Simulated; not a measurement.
Q: Charge is removed step by step from the 4f down level of Tl22+, starting from [Kr] 4d10 4f(up 7, down 6). Method: scalar-relativistic Kohn-Sham, PBE, spin-polarised, spherical densities, finite nucleus; Fermi nuclear charge, rms radius 5.4759 fm; computed with a radial shooting solver on a logarithmic mesh with Libxc functionals. At the starting occupation the eigenvalue is -647.48 eV. Estimate the energy to remove one whole electron from this level, the eigenvalue at the end, and how far E(n) bends from a straight line.

A: Delta-SCF 670.86 eV; final eigenvalue -694.65 eV; the deviation from the straight line is -5.895 eV at 0.5 electron removed, the largest on the grid computed. Slater's transition state (half an electron removed) gives 670.92 eV. Integrating minus the eigenvalue over the occupation (Janak's theorem) gives 670.97 eV. In this scalar-relativistic scheme the density is built from large components alone, so the theorem holds only approximately. The mean slope of the eigenvalue, de/dn, is 47.2 eV per electron. Ionisation energy of Tl22+ in the NIST Atomic Spectra Database: 640 eV (theoretical).

Beside tabulated values, note that scalar-relativistic runs lack spin-orbit coupling.

Run times: 9 timed runs behind this took 0.21 to 0.23 s of wall time each (median 0.21 s), on one thread (processor not recorded).
